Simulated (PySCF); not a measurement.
## Predicted spectroscopic data

PySCF 2.14 calculation with shieldings: GIAO PBE0/pcSseg-1, couplings computed with B3LYP/pcJ-1 and geometry: GFN2-xTB; no solvent model, a single conformation, equivalent nuclei averaged, non-relativistic Hamiltonian.

δ = σ(ref) − σ, references computed at the same level: TMS for $^{1}$H, $^{13}$C. Multiplet labels drop J under 1 Hz and among equivalent protons, and merge close values. Unscaled 3J(H,H) run several per cent high. Splittings of carbon signals by F and P are missing where no couplings were computed. Where no couplings were computed, multiplicities follow the n + 1 count of equivalent neighbours, and m marks all less simple cases (inequivalent or close neighbours, rings, F or P nearby). Shifts are as computed. Against solution values, carbons near 30 ppm lie about +3 ppm off and those near 130 ppm about +5 ppm; carbons on Cl a further +6 ppm. Of 1211 compounds with measured shifts, 218 miss one by over three times the rms of a fit or turn the order of signals round; such compounds aren't used in these exercises. Carbons bonded to Cl come out too deshielded.

**1.** `CC(C)c1cnnc(F)c1`, C₇H₉FN₂. $^{1}$H NMR (600 MHz, computed): δ 9.42 (s, 1H), 6.84 (m, 1H), 2.56 (sept, 1H), 1.37 (d, 6H). $^{13}$C{$^{1}$H} NMR (computed): δ 176.5, 157.7, 152.8, 116.7, 38.7, 26.1.

**2.** `CO[C@@H]1C[C@]1(Cl)/C=C/F`, C₆H₈ClFO. $^{1}$H NMR (600 MHz, computed): δ 7.27 (m, 1H), 5.65 (m, 1H), 3.61 (s, 3H), 3.36 (m, 1H), 1.40 (m, 1H), 1.15 (m, 1H). $^{13}$C{$^{1}$H} NMR (computed): δ 161.8 (CH), 117.1 (CH), 71.1 (CH), 60.8 (CH3), 47.2 (C), 28.3 (CH2).

**3.** SMILES c1ccon1, C₃H₃NO. $^{1}$H NMR (600 MHz, computed): δ 8.68 (d, J = 1.8 Hz, 1H), 8.38 (d, J = 2.1 Hz, 1H), 6.55 (t, J = 2.0 Hz, 1H). $^{13}$C{$^{1}$H} NMR (computed): δ 164.8, 152.8, 110.7.

**4.** SMILES C1(C)=PC(C#C)=C(C#N)O1, C₇H₄NOP. $^{1}$H NMR (600 MHz, computed): δ 3.82 (s, 1H), 2.84 (m, 3H). $^{13}$C{$^{1}$H} NMR (computed): δ 210.7 (C), 147.9 (C), 143.4 (C), 115.3 (C), 105.6 (CH), 78.2 (C), 22.1 (CH3).

Wall time of the runs: B3LYP/pcJ-1 indirect spin-spin coupling (8 atoms), 16 s; PBE0/pcSseg-1 NMR shielding (4 runs, 8 to 19 atoms), 5.2 to 93 s each. They ran on one thread of Arm Neoverse N1 or Arm Neoverse V2 (where recorded). The times give a sense of scale, and aren't a controlled comparison. Some hosts were shared with other jobs.
